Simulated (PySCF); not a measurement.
These 2 structures share the formula C5H8OSi. Theory: PBE0-D3(BJ)/def2-SVP geometry optimisation, gas phase (PySCF). One conformer each; no zero-point energy, no entropy. No frequencies were run at this level. Point groups hold within 0.08 Å.

Question: Order them by energy at this level, lowest first, and give relative energies in kcal/mol.
A. `[CH3:1][C:2]#[C:3]/[CH:4]=[CH:5]\[O:6][SiH3:7]` with C4–C5–O6–Si7 0°
B. `[CH:1]#[C:2][C:3](=[CH2:4])[CH2:5][O:6][SiH3:7]` with C2–C3–C5–O6 180°, C3–C5–O6–Si7 173°

Answer: A (0.0), B (14.1).

```json
{"SMILES": "CC#C/C=C\\O[SiH3]", "E (Eh)": "-559.28393", "E rel (kcal/mol)": "0.0", "dipole (D)": "1.13", "point group": "–", "A, B, C (MHz)": "3049, 1483, 1017"}
{"SMILES": "C#CC(=C)CO[SiH3]", "E (Eh)": "-559.26148", "E rel (kcal/mol)": "14.1", "dipole (D)": "0.86", "point group": "near Cs", "A, B, C (MHz)": "6229, 936.6, 826.9"}
```

Q: How do the relative energies change in single points at PBE0/pcSseg-1 (no added dispersion term) on the same geometries?

A: 
```csv
SMILES,PBE0-D3(BJ)/def2-SVP (kcal/mol),PBE0/pcSseg-1 (kcal/mol),shift
CC#C/C=C\O[SiH3],0.0,0.0,0.0
C#CC(=C)CO[SiH3],14.1,11.7,-2.4
```

Each column counts from its own lowest isomer. The order is unchanged; the largest shift is 2.4 kcal/mol.

Wall times with 15 atoms in the input: PBE0/pcSseg-1 NMR shielding (2 runs), 77 to 78 s each; PBE0-D3(BJ)/def2-SVP geometry optimisation (2 runs), 2.9 to 3.1 min each. They ran on one thread of Intel Xeon at 2.5 GHz. This isn't a like-for-like benchmark. The hosts were shared with other jobs, which can slow a run.
